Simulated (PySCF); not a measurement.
Cl2FGaH2O, neutral, multiplicity 1. Atoms are numbered in the order given.

```xyz
7

Ga     0.1926    -0.0373    -0.0665
F      1.6729    -0.9946    -0.2182
Cl    -0.1661     0.8505     1.8738
Cl    -0.5994     0.8511    -1.8489
O     -0.8389    -1.8152     0.2727
H     -1.1768    -1.8168     1.1847
H     -0.1270    -2.4798     0.2370
```
Charge 0, spin multiplicity 1.

Geometry: B3LYP-D3(BJ)/def2-SVP. The structure was generated by enumeration; whether it is a known compound was not checked.

Level of theory: B3LYP-D3(BJ)/def2-SVP run with PySCF.

Frequencies are harmonic and unscaled.

| mode | ν (cm⁻¹) | IR (km/mol) | moving atoms (share of kinetic energy) |
|---|---|---|---|
| 1 | 103 | 0.5 | O 44 %, Cl 23 %, H 15 %, F 12 % |
| 2 | 112 | 4.6 | Cl 41 %, O 37 % |
| 3 | 124 | 5.7 | Cl 51 %, Ga 25 %, O 10 % |
| 4 | 168 | 13.6 | F 58 %, Cl 22 %, Ga 14 % |
| 5 | 179 | 63.2 | F 41 %, Ga 31 %, Cl 17 % |
| 6 | 258 | 68.9 | H 92 % |
| 7 | 346 | 16.9 | O 71 %, Ga 18 %, H 9 % |
| 8 | 384 | 18.2 | Cl 83 %, Ga 12 % |
| 9 | 446 | 77.7 | Cl 56 %, Ga 39 % |
| 10 | 572 | 326.1 | H 76 %, O 17 % |
| 11 | 652 | 12.0 | H 55 %, F 33 %, O 8 % |
| 12 | 701 | 77.2 | F 45 %, H 32 %, Ga 19 % |
| 13 | 1595 | 84.4 | H 93 % |
| 14 | 3715 | 85.5 | H 96 % |
| 15 | 3810 | 161.2 | H 93 % |
